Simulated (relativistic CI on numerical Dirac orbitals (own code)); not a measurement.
Forbidden transitions in Md95+

Calculated at this level of theory: Dirac-Coulomb-Breit CI, separate exchange-only KLI orbitals for each configuration, a model potential for QED, unscaled Slater integrals (own radial code, finite nucleus).

Configurations in the expansion (outside the closed core 1s2): 2s²2p², 2s2p³, 2p⁴, 2s²2p3s, 2s²2p3p, 2s²2p3d, 2p³3s, 2p³3p, 2p³3d, 2s2p²3s, 2s2p²3p, 2s2p²3d, 2s²2p4s, 2s²2p4p, 2s²2p4d, 2s²2p4f. Levels of other configurations are missing.

| λ vac (Å) | Lower | Upper | Type | A (s⁻¹) | E lower (eV) | E upper (eV) |
| --- | --- | --- | --- | --- | --- | --- |
| 0.3941 | 2s²2p² ³P0 [1] | 2s²2p4f ³F2 [84] | E2 | 3.98e+13 | 0.0 | 31462.9 |
| 0.3971 | 2s²2p² ³P0 [1] | 2s²2p4p ³D2 [69] | E2 | 5.60e+12 | 0.0 | 31221.4 |
| 0.4785 | 2s²2p² ³P1 [2] | 2s2p²3d ³D3 [133] | E2 | 5.49e+13 | 6405.5 | 32317.3 |
| 0.4788 | 2s²2p² ¹D2 [3] | 2s2p²3d ³F4 [131] | E2 | 6.06e+13 | 6419.5 | 32312.5 |
| 0.4806 | 2s²2p² ¹D2 [3] | 2s2p²3d ¹D2 [126] | E2 | 1.03e+14 | 6419.5 | 32215.0 |
| 0.4809 | 2s²2p² ³P0 [1] | 2s2p²3d ³D2 [39] | E2 | 1.19e+14 | 0.0 | 25782.6 |
| 0.4823 | 2s²2p² ¹D2 [3] | 2s2p²3d ⁵D4 [119] | E2 | 3.67e+12 | 6419.5 | 32125.6 |
| 0.4867 | 2s²2p² ³P1 [2] | 2s2p²3d ³F2 [113] | E2 | 2.76e+13 | 6405.5 | 31880.5 |
| 0.4869 | 2s²2p² ¹D2 [3] | 2s2p²3d ³G3 [114] | E2 | 2.49e+13 | 6419.5 | 31883.7 |
| 0.4871 | 2s2p³ ³P°2 [4] | 2p³3d ³D°2 [139] | E2 | 6.31e+13 | 6927.7 | 32379.9 |
| 0.4893 | 2s²2p² ¹D2 [3] | 2s2p²3d ³G4 [99] | E2 | 6.92e+13 | 6419.5 | 31758.9 |
| 0.4894 | 2s²2p² ³P0 [1] | 2s2p²3d ³D2 [37] | E2 | 6.90e+13 | 0.0 | 25332.1 |
| 0.4897 | 2s²2p² ³P1 [2] | 2s2p²3d ⁵F3 [97] | E2 | 4.95e+13 | 6405.5 | 31725.9 |
| 0.4898 | 2s2p³ ¹P°1 [5] | 2p³3d ³D°2 [139] | E2 | 2.98e+13 | 7067.6 | 32379.9 |
| 0.4931 | 2s²2p² ³P1 [2] | 2s²2p4f ³D3 [86] | E2 | 3.75e+13 | 6405.5 | 31547.1 |
| 0.4934 | 2s²2p² ¹D2 [3] | 2s²2p4f ³G4 [85] | E2 | 4.45e+13 | 6419.5 | 31546.8 |
| 0.4984 | 2s²2p² ¹D2 [3] | 2s²2p3p ³P2 [75] | E2 | 9.60e+12 | 6419.5 | 31294.1 |
| 0.4991 | 2s²2p² ³P1 [2] | 2s²2p3p ³D3 [71] | E2 | 8.13e+12 | 6405.5 | 31244.7 |
| 0.4994 | 2s²2p² ¹D2 [3] | 2s²2p3p ¹P1 [72] | E2 | 1.02e+13 | 6419.5 | 31247.0 |
| 0.4994 | 2s²2p² ¹D2 [3] | 2s²2p3p ³D3 [71] | E2 | 5.35e+12 | 6419.5 | 31244.7 |
| 0.5012 | 2s²2p² ³P0 [1] | 2s²2p3p ³D2 [28] | E2 | 1.03e+13 | 0.0 | 24738.4 |
| 0.5018 | 2s2p³ ³P°2 [4] | 2s2p²3p ³F°4 [89] | E2 | 1.01e+13 | 6927.7 | 31633.2 |
| 0.6759 | 2s²2p² ³P2 [6] | 2s²2p3p ³D3 [71] | E2 | 7.85e+12 | 12901.2 | 31244.7 |
| 0.6768 | 2s²2p² ¹D2 [3] | 2s²2p3p ³D2 [28] | E2 | 6.89e+12 | 6419.5 | 24738.4 |
| 0.6778 | 2s2p³ ⁵S°2 [8] | 2s2p²3p ⁵D°3 [87] | E2 | 6.41e+12 | 13303.1 | 31595.9 |
| 0.6780 | 2s2p³ ³D°3 [9] | 2s2p²3p ³F°4 [89] | E2 | 6.45e+12 | 13346.8 | 31633.2 |
| 0.7529 | 2s²2p² ³P2 [6] | 2s²2p3p ³P1 [44] | E2 | 8.86e+12 | 12901.2 | 29369.0 |
| 0.7529 | 2s²2p² ³P2 [6] | 2s²2p3p ³D2 [43] | E2 | 1.24e+13 | 12901.2 | 29368.4 |
| 0.7560 | 2s²2p² ³P1 [2] | 2s²2p3p ³D1 [22] | E2 | 8.83e+12 | 6405.5 | 22805.0 |
| 0.7567 | 2s²2p² ¹D2 [3] | 2s²2p3p ³D1 [22] | E2 | 8.83e+12 | 6419.5 | 22805.0 |

Terms are leading LS components. Brackets give the number of a level in order of energy, since labels repeat. The list gives strong lines, with weight on those to low levels, among the lowest 200 of 274 levels, so that lines to higher ones, which can be the strongest, are missing. Levels whose partners in the same complex of configurations lie outside the list can be far off, and so can their lines. Rates are taken at the computed energies, electric ones in the length gauge.

At this charge energies of transitions that change n are usually good to better than 1 %, and those within a shell (Δn = 0) to a few per cent.

LS names give the leading component of a level, which can be under half, so a name can repeat, a term be missing and a line seem to break the LS rules.

The run behind this needed 1.4 s on one thread (processor not recorded).
